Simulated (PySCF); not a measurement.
C2H7GaO. Atoms are numbered in the order given.

```xyz
11

Ga    -0.3412     0.2740     0.3030
H     -1.8391    -0.1483     0.5346
C      0.6878     1.8042     0.9803
H      0.7029     1.8043     2.0819
H      0.2309     2.7523     0.6541
H      1.7212     1.7579     0.6074
O      0.6019    -0.8233    -0.7632
C      0.1321    -1.9869    -1.3874
H      0.2334    -1.9064    -2.4864
H      0.7243    -2.8654    -1.0680
H     -0.9326    -2.2070    -1.1678
```

Geometry: B3LYP-D3(BJ)/def2-SVP. The values are those of a single conformer.

The numbers are results of PySCF with M06-2X/def2-TZVP, not measurements.

Atomic charges (e):

```json
[
 {"atom": "Ga1", "Löwdin": "0.35", "IAO": "0.90", "meta-Löwdin": "0.73"},
 {"atom": "H2", "Löwdin": "-0.11", "IAO": "-0.18", "meta-Löwdin": "-0.11"},
 {"atom": "C3", "Löwdin": "-0.52", "IAO": "-0.75", "meta-Löwdin": "-0.59"},
 {"atom": "H4", "Löwdin": "0.13", "IAO": "0.16", "meta-Löwdin": "0.13"},
 {"atom": "H5", "Löwdin": "0.13", "IAO": "0.16", "meta-Löwdin": "0.13"},
 {"atom": "H6", "Löwdin": "0.14", "IAO": "0.16", "meta-Löwdin": "0.13"},
 {"atom": "O7", "Löwdin": "-0.02", "IAO": "-0.64", "meta-Löwdin": "-0.61"},
 {"atom": "C8", "Löwdin": "-0.40", "IAO": "-0.17", "meta-Löwdin": "-0.09"},
 {"atom": "H9", "Löwdin": "0.10", "IAO": "0.13", "meta-Löwdin": "0.10"},
 {"atom": "H10", "Löwdin": "0.10", "IAO": "0.13", "meta-Löwdin": "0.10"},
 {"atom": "H11", "Löwdin": "0.10", "IAO": "0.10", "meta-Löwdin": "0.08"}
]
```
